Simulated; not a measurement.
**Ge35H36 nanodot (charge 0, multiplicity 1)**

Method: PBE-D3(BJ)/def2-SVP.

| Item | Value |
|---|---|
| HOMO | -5.80 eV |
| dipole moment | 0.00 D |
| LUMO | -2.07 eV |
| HOMO–LUMO gap | 3.72 eV |
| vertical ionisation energy (Delta-SCF) | 7.00 eV |
| total energy | -72697.8662 Ha |

Bond lengths (Å): Ge1–Ge2 2.460, Ge1–Ge3 2.460, Ge1–Ge4 2.460, Ge1–Ge5 2.460, Ge2–Ge6 2.458, Ge2–Ge8 2.458, Ge2–Ge11 2.458, Ge3–Ge7 2.458, Ge3–Ge9 2.458, Ge3–Ge12 2.458, Ge4–Ge10 2.458, Ge4–Ge14 2.458, Ge4–Ge15 2.458, Ge5–Ge13 2.458, Ge5–Ge16 2.458, Ge5–Ge17 2.458, Ge6–Ge18 2.455, Ge6–Ge20 2.455, Ge6–H36 1.563, Ge7–Ge18 2.455, Ge7–Ge21 2.455, Ge7–H37 1.563, Ge8–Ge19 2.455, Ge8–Ge22 2.455, Ge8–H38 1.563, Ge9–Ge19 2.455, Ge9–Ge23 2.455, Ge9–H39 1.563, Ge10–Ge20 2.455, Ge10–Ge21 2.455, Ge10–H40 1.563, Ge11–Ge24 2.455, Ge11–Ge25 2.455, Ge11–H41 1.563, Ge12–Ge26 2.455, Ge12–Ge27 2.455, Ge12–H42 1.563, Ge13–Ge22 2.455, Ge13–Ge23 2.455, Ge13–H43 1.563, Ge14–Ge24 2.455, Ge14–Ge28 2.455, Ge14–H44 1.563, Ge15–Ge26 2.455, Ge15–Ge29 2.455, Ge15–H45 1.563, Ge16–Ge25 2.455, Ge16–Ge28 2.455, Ge16–H46 1.563, Ge17–Ge27 2.455, Ge17–Ge29 2.455, Ge17–H47 1.563, Ge18–Ge30 2.451, Ge18–H48 1.563, Ge19–Ge30 2.451, Ge19–H49 1.563, Ge20–Ge31 2.451, Ge20–H50 1.563, Ge21–Ge32 2.451, Ge21–H51 1.563, Ge22–Ge33 2.451, Ge22–H52 1.563, Ge23–Ge34 2.451, Ge23–H53 1.563, Ge24–Ge31 2.451, Ge24–H54 1.563, Ge25–Ge33 2.451, Ge25–H55 1.563, Ge26–Ge32 2.451, Ge26–H56 1.563, Ge27–Ge34 2.451, Ge27–H57 1.563, Ge28–Ge35 2.451, Ge28–H58 1.563, Ge29–Ge35 2.451, Ge29–H59 1.563, Ge30–H60 1.558, Ge30–H61 1.558, Ge31–H62 1.558, Ge31–H63 1.558, Ge32–H64 1.558, Ge32–H65 1.558, Ge33–H66 1.558, Ge33–H67 1.558, Ge34–H68 1.558, Ge34–H69 1.558, Ge35–H70 1.558, Ge35–H71 1.558. Angles (°): Ge2–Ge1–Ge3 109.5, Ge2–Ge1–Ge4 109.5, Ge2–Ge1–Ge5 109.5, Ge3–Ge1–Ge4 109.5, Ge3–Ge1–Ge5 109.5, Ge4–Ge1–Ge5 109.5, Ge1–Ge2–Ge6 109.0, Ge1–Ge2–Ge8 109.0, Ge1–Ge2–Ge11 109.0, Ge6–Ge2–Ge8 109.9, Ge6–Ge2–Ge11 109.9, Ge8–Ge2–Ge11 109.9, Ge1–Ge3–Ge7 109.0, Ge1–Ge3–Ge9 109.0, Ge1–Ge3–Ge12 109.0, Ge7–Ge3–Ge9 109.9, Ge7–Ge3–Ge12 109.9, Ge9–Ge3–Ge12 109.9, Ge1–Ge4–Ge10 109.0, Ge1–Ge4–Ge14 109.0, Ge1–Ge4–Ge15 109.0, Ge10–Ge4–Ge14 109.9, Ge10–Ge4–Ge15 109.9, Ge14–Ge4–Ge15 109.9, Ge1–Ge5–Ge13 109.0, Ge1–Ge5–Ge16 109.0, Ge1–Ge5–Ge17 109.0, Ge13–Ge5–Ge16 109.9, Ge13–Ge5–Ge17 109.9, Ge16–Ge5–Ge17 109.9, Ge2–Ge6–Ge18 109.6, Ge2–Ge6–Ge20 109.6, Ge2–Ge6–H36 108.1, Ge18–Ge6–Ge20 110.6, Ge18–Ge6–H36 109.4, Ge20–Ge6–H36 109.4, Ge3–Ge7–Ge18 109.6, Ge3–Ge7–Ge21 109.6, Ge3–Ge7–H37 108.1, Ge18–Ge7–Ge21 110.6, Ge18–Ge7–H37 109.4, Ge21–Ge7–H37 109.4, Ge2–Ge8–Ge19 109.6, Ge2–Ge8–Ge22 109.6, Ge2–Ge8–H38 108.1, Ge19–Ge8–Ge22 110.6, Ge19–Ge8–H38 109.4, Ge22–Ge8–H38 109.4, Ge3–Ge9–Ge19 109.6, Ge3–Ge9–Ge23 109.6, Ge3–Ge9–H39 108.1, Ge19–Ge9–Ge23 110.6, Ge19–Ge9–H39 109.4, Ge23–Ge9–H39 109.4, Ge4–Ge10–Ge20 109.6, Ge4–Ge10–Ge21 109.6, Ge4–Ge10–H40 108.1, Ge20–Ge10–Ge21 110.6, Ge20–Ge10–H40 109.4, Ge21–Ge10–H40 109.4, Ge2–Ge11–Ge24 109.6, Ge2–Ge11–Ge25 109.6, Ge2–Ge11–H41 108.1, Ge24–Ge11–Ge25 110.6, Ge24–Ge11–H41 109.4, Ge25–Ge11–H41 109.4, Ge3–Ge12–Ge26 109.6, Ge3–Ge12–Ge27 109.6, Ge3–Ge12–H42 108.1, Ge26–Ge12–Ge27 110.6, Ge26–Ge12–H42 109.4, Ge27–Ge12–H42 109.4, Ge5–Ge13–Ge22 109.6, Ge5–Ge13–Ge23 109.6, Ge5–Ge13–H43 108.1, Ge22–Ge13–Ge23 110.6, Ge22–Ge13–H43 109.4, Ge23–Ge13–H43 109.4, Ge4–Ge14–Ge24 109.6, Ge4–Ge14–Ge28 109.6, Ge4–Ge14–H44 108.1, Ge24–Ge14–Ge28 110.6, Ge24–Ge14–H44 109.4, Ge28–Ge14–H44 109.4, Ge4–Ge15–Ge26 109.6, Ge4–Ge15–Ge29 109.6, Ge4–Ge15–H45 108.1, Ge26–Ge15–Ge29 110.6, Ge26–Ge15–H45 109.4, Ge29–Ge15–H45 109.4, Ge5–Ge16–Ge25 109.6, Ge5–Ge16–Ge28 109.6, Ge5–Ge16–H46 108.1, Ge25–Ge16–Ge28 110.6, Ge25–Ge16–H46 109.4, Ge28–Ge16–H46 109.4, Ge5–Ge17–Ge27 109.6, Ge5–Ge17–Ge29 109.6, Ge5–Ge17–H47 108.1, Ge27–Ge17–Ge29 110.6, Ge27–Ge17–H47 109.4, Ge29–Ge17–H47 109.4, Ge6–Ge18–Ge7 108.4, Ge6–Ge18–Ge30 110.1, Ge6–Ge18–H48 109.0, Ge7–Ge18–Ge30 110.1, Ge7–Ge18–H48 109.0, Ge30–Ge18–H48 110.1, Ge8–Ge19–Ge9 108.4, Ge8–Ge19–Ge30 110.1, Ge8–Ge19–H49 109.0, Ge9–Ge19–Ge30 110.1, Ge9–Ge19–H49 109.0, Ge30–Ge19–H49 110.1, Ge6–Ge20–Ge10 108.4, Ge6–Ge20–Ge31 110.1, Ge6–Ge20–H50 109.0, Ge10–Ge20–Ge31 110.1, Ge10–Ge20–H50 109.0, Ge31–Ge20–H50 110.1, Ge7–Ge21–Ge10 108.4, Ge7–Ge21–Ge32 110.1, Ge7–Ge21–H51 109.0, Ge10–Ge21–Ge32 110.1, Ge10–Ge21–H51 109.0, Ge32–Ge21–H51 110.1, Ge8–Ge22–Ge13 108.4, Ge8–Ge22–Ge33 110.1, Ge8–Ge22–H52 109.0, Ge13–Ge22–Ge33 110.1, Ge13–Ge22–H52 109.0, Ge33–Ge22–H52 110.1, Ge9–Ge23–Ge13 108.4, Ge9–Ge23–Ge34 110.1, Ge9–Ge23–H53 109.0, Ge13–Ge23–Ge34 110.1, Ge13–Ge23–H53 109.0, Ge34–Ge23–H53 110.1, Ge11–Ge24–Ge14 108.4, Ge11–Ge24–Ge31 110.1, Ge11–Ge24–H54 109.0, Ge14–Ge24–Ge31 110.1, Ge14–Ge24–H54 109.0, Ge31–Ge24–H54 110.1, Ge11–Ge25–Ge16 108.4, Ge11–Ge25–Ge33 110.1, Ge11–Ge25–H55 109.0, Ge16–Ge25–Ge33 110.1, Ge16–Ge25–H55 109.0, Ge33–Ge25–H55 110.1, Ge12–Ge26–Ge15 108.4, Ge12–Ge26–Ge32 110.1, Ge12–Ge26–H56 109.0, Ge15–Ge26–Ge32 110.1, Ge15–Ge26–H56 109.0, Ge32–Ge26–H56 110.1, Ge12–Ge27–Ge17 108.4, Ge12–Ge27–Ge34 110.1, Ge12–Ge27–H57 109.0, Ge17–Ge27–Ge34 110.1, Ge17–Ge27–H57 109.0, Ge34–Ge27–H57 110.1, Ge14–Ge28–Ge16 108.4, Ge14–Ge28–Ge35 110.1, Ge14–Ge28–H58 109.0, Ge16–Ge28–Ge35 110.1, Ge16–Ge28–H58 109.0, Ge35–Ge28–H58 110.1, Ge15–Ge29–Ge17 108.4, Ge15–Ge29–Ge35 110.1, Ge15–Ge29–H59 109.0, Ge17–Ge29–Ge35 110.1, Ge17–Ge29–H59 109.0, Ge35–Ge29–H59 110.1, Ge18–Ge30–Ge19 109.1, Ge18–Ge30–H60 110.0, Ge18–Ge30–H61 110.0, Ge19–Ge30–H60 110.0, Ge19–Ge30–H61 110.0, H60–Ge30–H61 107.9, Ge20–Ge31–Ge24 109.1, Ge20–Ge31–H62 110.0, Ge20–Ge31–H63 110.0, Ge24–Ge31–H62 110.0, Ge24–Ge31–H63 110.0, H62–Ge31–H63 107.9, Ge21–Ge32–Ge26 109.1, Ge21–Ge32–H64 110.0, Ge21–Ge32–H65 110.0, Ge26–Ge32–H64 110.0, Ge26–Ge32–H65 110.0, H64–Ge32–H65 107.9, Ge22–Ge33–Ge25 109.1, Ge22–Ge33–H66 110.0, Ge22–Ge33–H67 110.0, Ge25–Ge33–H66 110.0, Ge25–Ge33–H67 110.0, H66–Ge33–H67 107.9, Ge23–Ge34–Ge27 109.1, Ge23–Ge34–H68 110.0, Ge23–Ge34–H69 110.0, Ge27–Ge34–H68 110.0, Ge27–Ge34–H69 110.0, H68–Ge34–H69 107.9, Ge28–Ge35–Ge29 109.1, Ge28–Ge35–H70 110.0, Ge28–Ge35–H71 110.0, Ge29–Ge35–H70 110.0, Ge29–Ge35–H71 110.0, H70–Ge35–H71 107.9.
